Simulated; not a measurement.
The numbers below are computed, except where a source is named.
Neutral dysprosium, configuration [Xe] 4f10 6s1 7s1 (not the ground configuration).

Level of theory: Dirac Kohn-Sham, RPBE, spin-unpolarised, spherical densities, point nucleus; open shells fill j = l - 1/2 first (a radial shooting solver on a logarithmic mesh with Libxc functionals).

Energy parts (eV):
part                      energy
total                 -331123.55
kinetic                363293.31
electron-nucleus      -816348.23
Hartree                129137.35
exchange-correlation    -7205.99

Orbitals (lengths in bohr, moments of r in powers of bohr; <r^-3> diverges for s and p1/2; r(max) is where P^2 peaks):
| orbital | occ. | eigenvalue (eV) | <r^-3> | <r^2> | r(max) | small-component weight |
|---|---|---|---|---|---|---|
| 1s1/2 | 2 | -53607.96 | - | 0.0006092 | 0.01337 | 6.08e-02 |
| 2s1/2 | 2 | -8924.601 | - | 0.009458 | 0.07620 | 1.35e-02 |
| 2p1/2 | 2 | -8486.399 | - | 0.006846 | 0.05741 | 1.35e-02 |
| 2p3/2 | 4 | -7686.203 | 11000 | 0.008073 | 0.06343 | 1.25e-02 |
| 3s1/2 | 2 | -1988.842 | - | 0.06274 | 0.2156 | 4.31e-03 |
| 3p1/2 | 2 | -1798.018 | - | 0.05826 | 0.2031 | 4.25e-03 |
| 3p3/2 | 4 | -1631.822 | 2367 | 0.06521 | 0.2157 | 3.96e-03 |
| 3d3/2 | 4 | -1304.551 | 400.3 | 0.05170 | 0.1709 | 3.84e-03 |
| 3d5/2 | 6 | -1268.264 | 353.0 | 0.05363 | 0.1744 | 3.75e-03 |
| 4s1/2 | 2 | -395.9530 | - | 0.3172 | 0.4945 | 1.38e-03 |
| 4p1/2 | 2 | -320.7189 | - | 0.3327 | 0.4978 | 1.30e-03 |
| 4p3/2 | 4 | -283.6206 | 529.0 | 0.3711 | 0.5247 | 1.19e-03 |
| 4d3/2 | 4 | -159.9116 | 76.17 | 0.4234 | 0.5299 | 1.01e-03 |
| 4d5/2 | 6 | -153.1959 | 66.09 | 0.4387 | 0.5386 | 9.85e-04 |
| 5s1/2 | 2 | -52.1671 | - | 1.912 | 1.160 | 2.79e-04 |
| 5p1/2 | 2 | -32.0004 | - | 2.463 | 1.269 | 2.18e-04 |
| 5p3/2 | 4 | -27.3246 | 65.30 | 2.831 | 1.352 | 1.90e-04 |
| 4f5/2 | 6 | -6.7645 | 9.189 | 1.035 | 0.5369 | 5.69e-04 |
| 4f7/2 | 4 | -5.8893 | 8.774 | 1.097 | 0.5422 | 5.54e-04 |
| 6s1/2 | 1 | -5.7693 | - | 16.52 | 3.272 | 3.28e-05 |
| 6p1/2 | 0 | -2.8553 | - | 31.07 | 4.157 | 1.77e-05 |
| 6p3/2 | 0 | -2.5579 | 4.134 | 36.42 | 4.465 | 1.52e-05 |
| 7s1/2 | 1 | -1.3057 | - | 111.4 | 9.463 | 5.20e-06 |

The highest occupied level is 7s1/2 at -1.306 eV. The configuration is held as typed, so some empty levels lie below it. The density falls to 0.001 e/bohr^3 at r = 4.44 bohr. Summed over all electrons, <r^2> = 166.8 bohr^2, which gives a Langevin (diamagnetic) susceptibility term of -132 x 10^-6 cm^3/mol.

Time and hardware: the calculation behind this took 0.28 s on one thread (processor not recorded).
